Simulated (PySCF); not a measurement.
Compound: C₇H₆S.
Numbering: `[S:1]=[CH:2][c:3]1[cH:4][cH:5][cH:6][cH:7][cH:8]1` (hydrogens: H9 on C2; H10 on C4; H11 on C5; H12 on C6; H13 on C7; H14 on C8)

Computed by this run: PySCF, PBE0-D3(BJ)/def2-SVP geometry optimisation, gas phase; density fitting, grid level 2; the optimiser is geomeTRIC in internal coordinates, started from a GFN2-xTB structure.

Step 0: E = -18170.7754 eV
```
atom  x, y, z in Å  |  force x, y, z in eV/Å
S1      3.3800   -0.9775    0.1042    0.200   0.002  -0.047
C2      2.2955    0.0492   -0.5433    0.653  -0.526   0.309
C3      0.8905    0.0823   -0.2439   -0.422   0.095   0.017
C4      0.0683    1.0225   -0.8785    0.173  -0.168   0.103
C5     -1.2829    1.0667   -0.6025   -0.167   0.030   0.019
C6     -1.8363    0.1794    0.3092    0.006   0.081  -0.073
C7     -1.0326   -0.7563    0.9453    0.031  -0.014   0.000
C8      0.3179   -0.8077    0.6732   -0.103   0.086  -0.049
H9      2.6494    0.7794   -1.2673    0.028   0.384  -0.343
H10     0.5023    1.7133   -1.5871    0.199   0.296  -0.308
H11    -1.9100    1.7941   -1.0965   -0.273   0.310  -0.209
H12    -2.8940    0.2171    0.5241   -0.468   0.023   0.088
H13    -1.4659   -1.4458    1.6543   -0.184  -0.305   0.311
H14     0.9553   -1.5308    1.1597    0.327  -0.294   0.183
```

Step 1: E = -18170.8229 eV
```
atom  x, y, z in Å  |  force x, y, z in eV/Å
S1      3.4543   -0.9529    0.0683   -0.024  -0.048   0.048
C2      2.3194    0.0372   -0.5386   -0.010   0.147  -0.124
C3      0.8923    0.0680   -0.2319    0.066  -0.046   0.023
C4      0.0772    1.0141   -0.8738   -0.001   0.074  -0.063
C5     -1.2865    1.0732   -0.6060   -0.010   0.044  -0.038
C6     -1.8509    0.1855    0.3075   -0.080  -0.008   0.026
C7     -1.0502   -0.7612    0.9528   -0.037  -0.058   0.061
C8      0.3087   -0.8208    0.6869    0.080  -0.049   0.023
H9      2.6216    0.7991   -1.2801   -0.022  -0.049   0.047
H10     0.5249    1.7096   -1.5910   -0.002  -0.031   0.028
H11    -1.9124    1.8135   -1.1108    0.018  -0.017   0.011
H12    -2.9228    0.2290    0.5208    0.034   0.001  -0.009
H13    -1.4961   -1.4565    1.6692    0.009   0.023  -0.023
H14     0.9580   -1.5517    1.1777   -0.021   0.016  -0.009
```

**Question.** Estimate the geometry and energy of step 2. (The exact step hangs on the optimiser's Hessian estimate; all steps are aligned on step 1, rigid shifts and turns removed.)

**Answer.** E = -18170.8175 eV, largest force 0.238 eV/Å
```
atom  x, y, z in Å  |  force x, y, z in eV/Å
S1      3.4024   -0.9749    0.0995    0.218   0.036  -0.081
C2      2.3189    0.0477   -0.5476   -0.076  -0.161   0.159
C3      0.8936    0.0746   -0.2379   -0.050   0.119  -0.093
C4      0.0752    1.0200   -0.8783   -0.035  -0.018   0.024
C5     -1.2881    1.0732   -0.6058   -0.010   0.010  -0.006
C6     -1.8477    0.1823    0.3095   -0.014   0.004  -0.001
C7     -1.0431   -0.7635    0.9532    0.020   0.022  -0.025
C8      0.3163   -0.8180    0.6827   -0.032   0.005   0.003
H9      2.6416    0.8006   -1.2866   -0.008  -0.026   0.025
H10     0.5205    1.7158   -1.5950    0.001  -0.003   0.002
H11    -1.9174    1.8114   -1.1079   -0.006   0.000   0.001
H12    -2.9183    0.2230    0.5247   -0.002   0.003  -0.003
H13    -1.4853   -1.4598    1.6695    0.001   0.001  -0.002
H14     0.9690   -1.5465    1.1708   -0.008   0.008  -0.005
```

The energy changes by +0.0054 eV. The first-order estimate −F·Δx gives -0.0059 eV and the mean of the old and new forces, exact on a quadratic surface, +0.0057 eV. The step makes an angle of 75° with the force vector and moves no atom by more than 0.064 Å. The energy falls at the start of this step and ends higher, so the step passed the lowest point of its straight line.

What follows is the cost of the whole optimisation. Time: 86 s wall; peak memory 0.72 GiB. Hardware: Arm Neoverse N1, one thread, on a shared host.
